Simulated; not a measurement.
`CN[SiH2]Cl` + `CCCCCO` → `OCC[SiH2]Cl` + `CCCNC`  (formal exchange of groups at the Si–N bond)

Computed with an electronic-structure code on PBE0-D4/def2-TZVP structures; ΔE is electronic, products minus reactants. CCSD(T)/CBS is the MP2 limit (def2-TZVPP, def2-QZVPP) plus CCSD(T) − MP2 in def2-TZVPP, frozen cores. DFT in def2-TZVPP. B3LYP here is the variant with VWN-RPA as its local correlation; programs differ in this. One conformer a species, not always the lowest.

`CN[SiH2]Cl`:

```xyz
10

C    -0.401    0.166    1.343
N     0.144   -0.616    0.251
Si    0.174   -0.091   -1.363
Cl    1.469    1.485   -1.741
H     0.337    0.833    1.805
H    -0.813   -0.484    2.119
H    -1.220    0.787    0.972
H     0.845   -1.280    0.541
H     0.629   -1.219   -2.204
H    -1.166    0.420   -1.724
```

`CCCCCO`:

Z-matrix (Å, degrees):
```
C
C 1 1.520
H 1 1.094 2 110.9
H 1 1.093 2 111.9 3 120.1
H 1 1.092 2 111.3 3 -119.8
C 2 1.523 1 114.1 3 -56.9
H 2 1.097 1 109.5 3 -179.6
H 2 1.095 1 109.1 3 64.9
C 6 1.521 2 114.2 1 -64.1
H 6 1.094 2 109.5 1 174.1
H 6 1.098 2 109.3 1 58.2
C 9 1.517 6 113.2 2 -174.0
H 9 1.099 6 109.6 2 -52.1
H 9 1.096 6 110.7 2 64.4
O 12 1.414 9 113.4 6 61.2
H 12 1.099 9 109.9 6 -174.4
H 12 1.094 9 110.0 6 -56.6
H 15 0.961 12 108.1 9 62.3
```

`OCC[SiH2]Cl`:

Z-matrix (Å, degrees):
```
C
C 1 1.520
O 1 1.412 2 113.0
H 1 1.093 2 110.1 3 -117.6
H 1 1.098 2 110.0 3 124.6
Si 2 1.866 1 114.7 3 175.8
H 2 1.097 1 110.4 3 -62.4
H 2 1.097 1 109.5 3 54.9
H 3 0.961 1 108.3 2 64.0
Cl 6 2.063 2 109.7 1 62.2
H 6 1.482 2 110.9 1 -179.2
H 6 1.484 2 111.5 1 -56.3
```

`CCCNC`:

```xyz
16

C     1.130   -0.081   -1.629
C     0.117   -0.888   -0.838
C     0.254   -0.710    0.668
N     0.070    0.666    1.089
C    -1.307    1.106    1.074
H     1.044    0.982   -1.396
H     0.991   -0.212   -2.705
H     2.151   -0.388   -1.384
H     0.222   -1.954   -1.063
H    -0.899   -0.618   -1.148
H    -0.452   -1.394    1.173
H     1.263   -1.016    0.966
H     0.456    0.791    2.014
H    -1.995    0.432    1.614
H    -1.669    1.187    0.045
H    -1.380    2.100    1.519
```

| level | ΔE (eV) |
| --- | --- |
| r2SCANh-D4 | 0.89 |
| B3LYP | 0.91 |
| CCSD/def2-SVP | 0.86 |
| CCSD(T)/def2-TZVPP | 0.90 |

Question: What does CCSD(T)/CBS give? (Estimate.)

Answer: The calculation gave: +0.92 eV. The listed levels differ from it by -0.03, -0.01, -0.06, -0.02 eV.

Largest T1 diagnostic among the species: 0.010.

At CCSD(T), def2-SVP lies −0.07 eV from the extrapolated value and def2-TZVPP −0.02 eV. Leaving LDA and LC-ωPBE aside and taking each functional with its dispersion term where it has one, the values, not all of them listed here, spread over 0.12 eV, from revPBE-D4 to BHLYP-D4. From BLYP to BHLYP (50 % exact exchange), in def2-TZVPP and without D4, ΔE moves by +0.06 eV.

CCSD(T)/CBS has its own doubt, a few kJ/mol and more with outer-core shells, so smaller differences from it don't rank the levels.

Wall-clock times of runs on species here (10 to 18 atoms): revPBE-D4/def2-TZVPP single point (4 runs), 2.1 to 2.9 s each on 2 to 4 threads, plus one NVIDIA H100 GPU for one of the runs; BHLYP-D4/def2-TZVPP single point (4 runs), 3.4 to 6 s each on 2 to 4 threads, plus one NVIDIA H100 GPU for one of the runs; PBE0-D4/def2-TZVP relaxation (4 runs), 18 to 29 s each on 2 to 4 threads, plus one NVIDIA H100 GPU for one of the runs; CCSD(T)/def2-TZVPP single point (4 runs), 17 s to 5.9 min each on 2 to 4 threads, plus one NVIDIA H100 GPU for one of the runs. They ran on various AMD EPYC, Arm Neoverse and Intel Xeon processors (where recorded). Some hosts and some GPUs were shared, so the times are rough. The program was a development build.
